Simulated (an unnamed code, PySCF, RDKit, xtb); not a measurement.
Complex: HF (SMILES F) (first 2 atoms) with CHF3 (SMILES FC(F)F); geometry from B3LYP-D3(BJ)/def2-TZVP.
(charge 0, multiplicity 1):
```xyz
7

F      0.250     0.233    -0.144
H     -0.025     0.914     0.423
F     -0.176     1.119     2.439
C      0.208    -0.056     3.004
F     -0.832    -0.539     3.687
F      1.202     0.207     3.855
H      0.526    -0.749     2.226
```

Monomers are frozen at their geometry in the pair; levels with a basis set take the counterpoise correction. Rows marked so take none. RDKit's UFF carries no charges.

Rows in 3-21G carry no dispersion term and start afresh at each structure.

The values were computed with the unnamed code (Gaussian orbitals); PySCF for 3-21G rows; RDKit for the force fields; xtb for the GFN methods. Each number belongs to the level named beside it.

Question: One of these levels gives -2.84 kcal/mol for the interaction energy. Which?
A) GFN2-xTB
B) UFF
C) revPBE/def2-TZVPPD
D) HF/3-21G (no counterpoise)

Answer: A, GFN2-xTB. The others give 7.24 (UFF), -7.35 (HF/3-21G (no counterpoise)), -0.88 (revPBE/def2-TZVPPD)

The unnamed code is a quantum-chemistry and plane-wave program.
